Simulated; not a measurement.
These are the eigenvalues of the occupied orbitals of an atom or ion with whole-number occupations (eV). Calculated with a radial shooting solver on a logarithmic mesh with Libxc functionals: scalar-relativistic Kohn-Sham, SCAN, spin-unpolarised, spherical densities, finite nucleus; meta-GGA in the generalised Kohn-Sham scheme; Fermi nuclear charge, rms radius of each element as measured or else 0.836 A^(1/3) + 0.57 fm.

| orbital | eigenvalue |
|---|---|
| 1s | -128274.7 |
| 2s | -28917.62 |
| 2p | -24884.31 |
| 3s | -11095.81 |
| 3p | -9943.279 |
| 3d | -9107.139 |

Which element is it, and in what charge state? The configuration may be excited.

Answer. Z = 94, plutonium, charge +73: Pu73+ in [Ar] 3d3. The list shows which subshells hold electrons but not how many an open one holds; the 1s level, -4714 hartree, gives Z - s = 97.1 by -(Z - s)^2/2, which with screening and relativity narrows Z to a few neighbours, and the depths of the outer levels then fix element, charge and occupations together.

Cost: the run behind this needed 0.07 s of wall time on one thread (processor not recorded).
